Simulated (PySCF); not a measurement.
PySCF job for F₃S, SMILES F[S+](F)F, charge +1, HF/def2-TZVPD. Coordinates come from a B3LYP-D3(BJ)/def2-TZVP optimisation. The isomer is the one that the SMILES or the coordinates give; other isomers of the formula were not compared.

```python
import numpy as np
from pyscf import gto, scf, dft, lo
from pyscf.data import radii
from pyscf.prop.polarizability import rks as pol

mol = gto.M(
    atom='''
    F    -1.15666375    0.66780013   -0.26507623
    S    -0.00000000   -0.00000000    0.44731613
    F     0.00000001   -1.33560026   -0.26507623
    F     1.15666375    0.66780013   -0.26507622
    ''',
    basis='def2-TZVPD',
    charge=1,
    spin=0,
    symmetry=True,
    max_memory=1600,
    verbose=4,
)
mf = scf.RHF(mol).density_fit(auxbasis='def2-universal-jkfit')
mf.conv_tol = 1e-10
mf.max_cycle = 100
mf.kernel()
mf.analyze()

dm = mf.make_rdm1()
dma, dmb = (dm[0], dm[1]) if dm.ndim == 3 else (dm / 2, dm / 2)
S, Zs, sl = mol.intor('int1e_ovlp'), mol.atom_charges(), mol.aoslice_by_atom()[:, 2:]
def atom_sum(d, blocks=sl):
    return np.array([d[p0:p1].sum() for p0, p1 in blocks])
pop = {'Mulliken': (atom_sum(np.diag(dma @ S)), atom_sum(np.diag(dmb @ S)))}
for name, c in (('lowdin', lo.orth_ao(mol, 'lowdin', pre_orth_ao=None)), ('meta_lowdin', lo.orth_ao(mol, 'meta_lowdin'))):
    c = S @ c
    pop[name] = (atom_sum(np.diag(c.T @ dma @ c)), atom_sum(np.diag(c.T @ dmb @ c)))
orbo = mf.mo_coeff[:, mf.mo_occ > 0]
c = S @ lo.vec_lowdin(lo.iao.iao(mol, orbo), S)
ref = lo.iao.reference_mol(mol).aoslice_by_atom()[:, 2:]
pop['IAO'] = (atom_sum(np.diag(c.T @ dma @ c), ref), atom_sum(np.diag(c.T @ dmb @ c), ref))
for name, (a, b) in pop.items():
    print(name, 'charges', (Zs - a - b).round(4), 'spin', (a - b).round(4))
PS, RS = (dma + dmb) @ S, (dma - dmb) @ S
mayer = np.array([[(PS[a:b, c:d] * PS[c:d, a:b].T + RS[a:b, c:d] * RS[c:d, a:b].T).sum() for c, d in sl] for a, b in sl])
c = S @ lo.orth_ao(mol, 'lowdin', pre_orth_ao=None)
wa, wb = c.T @ dma @ c, c.T @ dmb @ c
wiberg = np.array([[2 * (wa[a:b, e:f]**2 + wb[a:b, e:f]**2).sum() for e, f in sl] for a, b in sl])
for i in range(mol.natm):
    for j in range(i):
        if max(mayer[i, j], wiberg[i, j]) > 0.1:
            print(f'bond order {mol.atom_symbol(j)}{j + 1}-{mol.atom_symbol(i)}{i + 1}: Mayer {mayer[i, j]:.3f}, Wiberg (Lowdin) {wiberg[i, j]:.3f}')
# multipoles about the centre of nuclear charge
Zn = np.array([gto.charge(mol.atom_pure_symbol(i)) for i in range(mol.natm)])
O = Zn @ mol.atom_coords() / Zn.sum()
R = mol.atom_coords() - O
with mol.with_common_orig(O):
    r, rr = mol.intor('int1e_r'), mol.intor('int1e_rr').reshape(3, 3, mol.nao, mol.nao)
dip = (Zs @ R - np.einsum('xij,ij->x', r, dma + dmb)) * 2.541746473
q2 = np.einsum('a,ax,ay->xy', Zs, R, R) - np.einsum('xyij,ij->xy', rr, dma + dmb)
quad = (1.5 * q2 - 0.5 * np.trace(q2) * np.eye(3)) * 1.3450342
print('dipole / D', dip.round(4), 'traceless quadrupole (Buckingham) / D A', quad.round(4))
# charges fitted to the electrostatic potential on shells of 1.4 to 2.0 van der Waals radii
rv = radii.VDW[Zn]
leb = dft.LebedevGrid.MakeAngularGrid(50)[:, :3]
pts = np.vstack([p for s in (1.4, 1.6, 1.8, 2.0) for i in range(mol.natm) for p in [mol.atom_coord(i) + s * rv[i] * leb]
                 for p in [p[(np.linalg.norm(p[:, None] - mol.atom_coords(), axis=2) >= s * rv - 1e-6).all(1)]]])
A = 1 / np.linalg.norm(pts[:, None] - mol.atom_coords(), axis=2)
V = A @ Zs - np.hstack([np.einsum('gij,ij->g', mol.intor('int1e_grids', grids=p), dma + dmb) for p in np.array_split(pts, 40)])
n = mol.natm
esp = np.linalg.solve(np.block([[A.T @ A, np.ones((n, 1))], [np.ones((1, n)), np.zeros((1, 1))]]), np.r_[A.T @ V, mol.charge])[:n]
print('ESP charges', esp.round(4))
p = pol.Polarizability(mf)
p.max_cycle_cphf = 60
try:
    alpha = p.polarizability()
except RuntimeError as err:
    print('polarisability failed:', err)
```

Program output:

```
PySCF version 2.14.0

[INPUT] verbose = 4
[INPUT] num. atoms = 4
[INPUT] num. electrons = 42
[INPUT] charge = 1
[INPUT] spin (= nelec alpha-beta = 2S) = 0
[INPUT] symmetry True subgroup None
[INPUT] Mole.unit = angstrom
[INPUT] Symbol           X                Y                Z      unit          X                Y                Z       unit  Magmom
[INPUT]  1 F     -1.156663750000   0.667800130000  -0.265076230000 AA   -2.185777705712   1.261959351649  -0.500921476832 Bohr   0.0
[INPUT]  2 S      0.000000000000   0.000000000000   0.447316130000 AA    0.000000000000   0.000000000000   0.845304976800 Bohr   0.0
[INPUT]  3 F      0.000000010000  -1.335600260000  -0.265076230000 AA    0.000000018897  -2.523918703298  -0.500921476832 Bohr   0.0
[INPUT]  4 F      1.156663750000   0.667800130000  -0.265076220000 AA    2.185777705712   1.261959351649  -0.500921457935 Bohr   0.0

nuclear repulsion = 206.608884785241
point group symmetry = C3v, use subgroup Cs
symmetry origin: [ 3.95524077e-09  0.00000000e+00 -1.75788479e-09]
symmetry axis x: [8.66025404e-01 5.00000000e-01 5.24380453e-09]
symmetry axis y: [-4.22708142e-09 -3.16608927e-09  1.00000000e+00]
symmetry axis z: [ 5.00000000e-01 -8.66025404e-01 -6.28373023e-10]
num. orbitals of irrep A' = 98
num. orbitals of irrep A" = 68
number of shells = 58
number of NR pGTOs = 237
number of NR cGTOs = 166
basis = def2-TZVPD
ecp = {}


[settings echo left out]
init E= -696.926732751685
HOMO (A') = -0.412051351656935  LUMO (A') = 0.0151367200763459  gap/eV = 11.62438
cycle= 1 E= -695.431714934698  delta_E=  1.5  |g|= 0.945  |ddm|= 1.72
HOMO (A') = -0.939873813948701  LUMO (A') = -0.301214745259664  gap/eV = 17.37880
cycle= 2 E= -695.574707520114  delta_E= -0.143  |g|= 0.52  |ddm|= 1.03
HOMO (A') = -0.874643329998761  LUMO (A') = -0.19777482570332  gap/eV = 18.41853
cycle= 3 E= -695.614845002096  delta_E= -0.0401  |g|= 0.101  |ddm|= 0.316
HOMO (A') = -0.857110080585393  LUMO (A') = -0.179705368951865  gap/eV = 18.43312
[...]
MO #86 (A" #33), energy= 1.60619339933713 occ= 0
MO #87 (A" #34), energy= 1.63728634196292 occ= 0
MO #88 (A' #54), energy= 1.67641182189291 occ= 0
MO #89 (A" #35), energy= 1.78027097429971 occ= 0
MO #90 (A' #55), energy= 1.78027097599736 occ= 0
MO #91 (A' #56), energy= 1.92409999249562 occ= 0
MO #92 (A" #36), energy= 1.92409999170834 occ= 0
MO #93 (A' #57), energy= 1.96166662166923 occ= 0
MO #94 (A" #37), energy= 2.20061112232071 occ= 0
MO #95 (A' #58), energy= 2.22673735615441 occ= 0
MO #96 (A" #38), energy= 2.22673735700166 occ= 0
MO #97 (A' #59), energy= 2.25962880540275 occ= 0
MO #98 (A" #39), energy= 2.25962880545694 occ= 0
MO #99 (A' #60), energy= 2.32159619536204 occ= 0
MO #100 (A' #61), energy= 2.3770659926568 occ= 0
MO #101 (A" #40), energy= 2.56415854659312 occ= 0
MO #102 (A' #62), energy= 2.56415855021212 occ= 0
MO #103 (A" #41), energy= 2.67315433295828 occ= 0
MO #104 (A' #63), energy= 2.68593295673531 occ= 0
MO #105 (A" #42), energy= 2.68593295742089 occ= 0
MO #106 (A' #64), energy= 2.72494908961035 occ= 0
MO #107 (A' #65), energy= 2.82542057368314 occ= 0
MO #108 (A' #66), energy= 2.84376724828558 occ= 0
MO #109 (A" #43), energy= 2.84376725204146 occ= 0
MO #110 (A' #67), energy= 3.08635544555582 occ= 0
MO #111 (A" #44), energy= 3.08635544756869 occ= 0
MO #112 (A" #45), energy= 3.61001708807888 occ= 0
MO #113 (A' #68), energy= 3.65517571554263 occ= 0
MO #114 (A' #69), energy= 3.66222128383974 occ= 0
MO #115 (A" #46), energy= 3.66222128525989 occ= 0
MO #116 (A' #70), energy= 3.73113774188349 occ= 0
MO #117 (A" #47), energy= 3.73113774756764 occ= 0
MO #118 (A' #71), energy= 4.01318317806987 occ= 0
MO #119 (A' #72), energy= 4.11115653147903 occ= 0
MO #120 (A" #48), energy= 4.1111565309142 occ= 0
MO #121 (A' #73), energy= 4.38051834649274 occ= 0
MO #122 (A' #74), energy= 4.61270589580626 occ= 0
MO #123 (A" #49), energy= 4.61270589810068 occ= 0
MO #124 (A' #75), energy= 7.00594110874285 occ= 0
MO #125 (A" #50), energy= 7.00594111033676 occ= 0
MO #126 (A" #51), energy= 7.0348852700691 occ= 0
MO #127 (A" #52), energy= 7.03699082715909 occ= 0
MO #128 (A" #53), energy= 7.03808763026656 occ= 0
MO #129 (A' #76), energy= 7.03808763135049 occ= 0
MO #130 (A' #77), energy= 7.04324482731996 occ= 0
MO #131 (A" #54), energy= 7.04324482826241 occ= 0
MO #132 (A' #78), energy= 7.04325140099134 occ= 0
MO #133 (A" #55), energy= 7.07709653249224 occ= 0
MO #134 (A' #79), energy= 7.07709653351762 occ= 0
MO #135 (A' #80), energy= 7.08926514555731 occ= 0
MO #136 (A' #81), energy= 7.10933646817843 occ= 0
MO #137 (A" #56), energy= 7.10933646799441 occ= 0
MO #138 (A' #82), energy= 7.14851015169717 occ= 0
MO #139 (A' #83), energy= 7.23976985566085 occ= 0
MO #140 (A" #57), energy= 7.2778088816672 occ= 0
MO #141 (A' #84), energy= 7.28311343659155 occ= 0
MO #142 (A" #58), energy= 7.28311343814141 occ= 0
MO #143 (A' #85), energy= 7.2973786251786 occ= 0
MO #144 (A" #59), energy= 7.29737862847062 occ= 0
MO #145 (A" #60), energy= 8.70299770791444 occ= 0
MO #146 (A' #86), energy= 8.70645727753172 occ= 0
MO #147 (A" #61), energy= 8.70645727857015 occ= 0
MO #148 (A" #62), energy= 8.74071955090065 occ= 0
MO #149 (A' #87), energy= 8.74071955222982 occ= 0
MO #150 (A' #88), energy= 8.75413034929155 occ= 0
MO #151 (A" #63), energy= 8.85378499290508 occ= 0
MO #152 (A' #89), energy= 8.86553071500197 occ= 0
MO #153 (A" #64), energy= 8.86553071669459 occ= 0
MO #154 (A' #90), energy= 8.97156835169793 occ= 0
MO #155 (A' #91), energy= 9.07116188304076 occ= 0
MO #156 (A' #92), energy= 9.10322689808633 occ= 0
MO #157 (A" #65), energy= 9.10322690300346 occ= 0
MO #158 (A' #93), energy= 9.26670079862435 occ= 0
MO #159 (A" #66), energy= 9.26670079952279 occ= 0
MO #160 (A' #94), energy= 9.62798624778922 occ= 0
MO #161 (A" #67), energy= 9.93802425588983 occ= 0
MO #162 (A' #95), energy= 9.93802426207593 occ= 0
MO #163 (A' #96), energy= 20.9438113079994 occ= 0
MO #164 (A' #97), energy= 58.5960253153124 occ= 0
MO #165 (A" #68), energy= 58.6423328920234 occ= 0
MO #166 (A' #98), energy= 58.6423328934148 occ= 0
 ** Mulliken pop on meta-lowdin orthogonal AOs  **
 ** Mulliken pop  **
pop of  0 F 1s            1.99999
pop of  0 F 2s            1.87009
pop of  0 F 3s            0.00333
pop of  0 F 4s            0.00174
pop of  0 F 5s            0.00033
pop of  0 F 6s            0.00021
pop of  0 F 2px           1.71216
pop of  0 F 2py           1.84553
pop of  0 F 2pz           1.85527
pop of  0 F 3px           0.00277
pop of  0 F 3py           0.00313
pop of  0 F 3pz           0.00485
pop of  0 F 4px           0.00262
pop of  0 F 4py           0.00246
pop of  0 F 4pz           0.00284
pop of  0 F 5px           0.00090
pop of  0 F 5py           0.00051
pop of  0 F 5pz           0.00067
pop of  0 F 3dxy          0.00588
pop of  0 F 3dyz          0.00294
pop of  0 F 3dz^2         0.00307
pop of  0 F 3dxz          0.00598
pop of  0 F 3dx2-y2       0.00469
pop of  0 F 4dxy          0.00145
pop of  0 F 4dyz          0.00094
pop of  0 F 4dz^2         0.00096
pop of  0 F 4dxz          0.00159
pop of  0 F 4dx2-y2       0.00125
pop of  0 F 5dxy          0.00030
pop of  0 F 5dyz          0.00037
pop of  0 F 5dz^2         0.00016
pop of  0 F 5dxz          0.00059
pop of  0 F 5dx2-y2       0.00021
pop of  0 F 4f-3          0.00018
pop of  0 F 4f-2          0.00023
pop of  0 F 4f-1          0.00004
pop of  0 F 4f+0          0.00011
pop of  0 F 4f+1          0.00012
pop of  0 F 4f+2          0.00014
pop of  0 F 4f+3          0.00012
pop of  1 S 1s            2.00000
pop of  1 S 2s            1.99995
pop of  1 S 3s            1.54348
pop of  1 S 4s            0.01257
pop of  1 S 5s            0.00066
pop of  1 S 6s            0.00094
pop of  1 S 2px           1.99996
pop of  1 S 2py           1.99996
pop of  1 S 2pz           1.99996
pop of  1 S 3px           0.52499
pop of  1 S 3py           0.52499
pop of  1 S 3pz           1.15512
pop of  1 S 4px           0.01539
pop of  1 S 4py           0.01539
pop of  1 S 4pz           0.01840
pop of  1 S 5px           0.00688
pop of  1 S 5py           0.00688
pop of  1 S 5pz           0.00122
pop of  1 S 6px           0.00012
pop of  1 S 6py           0.00012
pop of  1 S 6pz           0.00020
pop of  1 S 7px           0.00002
pop of  1 S 7py           0.00002
pop of  1 S 7pz           0.00004
pop of  1 S 3dxy          0.02367
pop of  1 S 3dyz          0.02075
pop of  1 S 3dz^2         0.02265
pop of  1 S 3dxz          0.02075
pop of  1 S 3dx2-y2       0.02367
pop of  1 S 4dxy          0.00536
pop of  1 S 4dyz          0.00265
pop of  1 S 4dz^2         0.00261
pop of  1 S 4dxz          0.00265
pop of  1 S 4dx2-y2       0.00536
pop of  1 S 5dxy          0.00169
pop of  1 S 5dyz          0.00188
pop of  1 S 5dz^2         0.00053
pop of  1 S 5dxz          0.00188
pop of  1 S 5dx2-y2       0.00169
pop of  1 S 4f-3          0.00182
pop of  1 S 4f-2          0.00076
pop of  1 S 4f-1          0.00215
pop of  1 S 4f+0          0.00150
pop of  1 S 4f+1          0.00215
pop of  1 S 4f+2          0.00076
pop of  1 S 4f+3          0.00361
pop of  2 F 1s            1.99999
pop of  2 F 2s            1.87009
pop of  2 F 3s            0.00333
pop of  2 F 4s            0.00174
pop of  2 F 5s            0.00033
pop of  2 F 6s            0.00021
pop of  2 F 2px           1.91221
pop of  2 F 2py           1.64547
pop of  2 F 2pz           1.85527
pop of  2 F 3px           0.00332
pop of  2 F 3py           0.00258
pop of  2 F 3pz           0.00485
pop of  2 F 4px           0.00238
pop of  2 F 4py           0.00270
pop of  2 F 4pz           0.00284
pop of  2 F 5px           0.00031
pop of  2 F 5py           0.00110
pop of  2 F 5pz           0.00067
pop of  2 F 3dxy          0.00409
pop of  2 F 3dyz          0.00749
pop of  2 F 3dz^2         0.00307
pop of  2 F 3dxz          0.00143
pop of  2 F 3dx2-y2       0.00648
pop of  2 F 4dxy          0.00115
pop of  2 F 4dyz          0.00191
pop of  2 F 4dz^2         0.00096
pop of  2 F 4dxz          0.00061
pop of  2 F 4dx2-y2       0.00155
pop of  2 F 5dxy          0.00016
pop of  2 F 5dyz          0.00070
pop of  2 F 5dz^2         0.00016
pop of  2 F 5dxz          0.00026
pop of  2 F 5dx2-y2       0.00034
pop of  2 F 4f-3          0.00018
pop of  2 F 4f-2          0.00010
pop of  2 F 4f-1          0.00016
pop of  2 F 4f+0          0.00011
pop of  2 F 4f+1          0.00000
pop of  2 F 4f+2          0.00027
pop of  2 F 4f+3          0.00012
pop of  3 F 1s            1.99999
pop of  3 F 2s            1.87009
pop of  3 F 3s            0.00333
pop of  3 F 4s            0.00174
pop of  3 F 5s            0.00033
pop of  3 F 6s            0.00021
pop of  3 F 2px           1.71216
pop of  3 F 2py           1.84553
pop of  3 F 2pz           1.85527
pop of  3 F 3px           0.00277
pop of  3 F 3py           0.00313
pop of  3 F 3pz           0.00485
pop of  3 F 4px           0.00262
pop of  3 F 4py           0.00246
pop of  3 F 4pz           0.00284
pop of  3 F 5px           0.00090
pop of  3 F 5py           0.00051
pop of  3 F 5pz           0.00067
pop of  3 F 3dxy          0.00588
pop of  3 F 3dyz          0.00294
pop of  3 F 3dz^2         0.00307
pop of  3 F 3dxz          0.00598
pop of  3 F 3dx2-y2       0.00469
pop of  3 F 4dxy          0.00145
pop of  3 F 4dyz          0.00094
pop of  3 F 4dz^2         0.00096
pop of  3 F 4dxz          0.00159
pop of  3 F 4dx2-y2       0.00125
pop of  3 F 5dxy          0.00030
pop of  3 F 5dyz          0.00037
pop of  3 F 5dz^2         0.00016
pop of  3 F 5dxz          0.00059
pop of  3 F 5dx2-y2       0.00021
pop of  3 F 4f-3          0.00018
pop of  3 F 4f-2          0.00023
pop of  3 F 4f-1          0.00004
pop of  3 F 4f+0          0.00011
pop of  3 F 4f+1          0.00012
pop of  3 F 4f+2          0.00014
pop of  3 F 4f+3          0.00012
 [note: PySCF takes these on meta-Lowdin orbitals]
 ** Mulliken atomic charges  **
charge of    0F =     -0.34072
charge of    1S =      2.02215
charge of    2F =     -0.34072
charge of    3F =     -0.34072

WARN: System has nonzero charge 1; the dipole moment is origin-dependent.
Location of origin: [0. 0. 0.]

Dipole moment(X, Y, Z, Debye):  0.00000,  0.00000,  2.04001
Mulliken charges [-0.1028  1.3085 -0.1028 -0.1028] spin [0. 0. 0. 0.]
lowdin charges [-0.1378  1.4135 -0.1378 -0.1378] spin [0. 0. 0. 0.]
meta_lowdin charges [-0.3407  2.0222 -0.3407 -0.3407] spin [0. 0. 0. 0.]
IAO charges [-0.391  2.173 -0.391 -0.391] spin [0. 0. 0. 0.]
bond order F1-S2: Mayer 1.118, Wiberg (Lowdin) 1.990
bond order F1-F3: Mayer 0.004, Wiberg (Lowdin) 0.312
bond order S2-F3: Mayer 1.118, Wiberg (Lowdin) 1.990
bond order F1-F4: Mayer 0.004, Wiberg (Lowdin) 0.312
bond order S2-F4: Mayer 1.118, Wiberg (Lowdin) 1.990
bond order F3-F4: Mayer 0.004, Wiberg (Lowdin) 0.312
dipole / D [0.   0.   2.04] traceless quadrupole (Buckingham) / D A [[ 0.0156  0.     -0.    ]
 [ 0.      0.0156  0.    ]
 [-0.      0.     -0.0313]]
ESP charges [0.0117 0.9678 0.0088 0.0117]
Isotropic polarizability 18.3030069647
Polarizability anisotropy 4.51983001633
```

The calculation finished and met its thresholds.
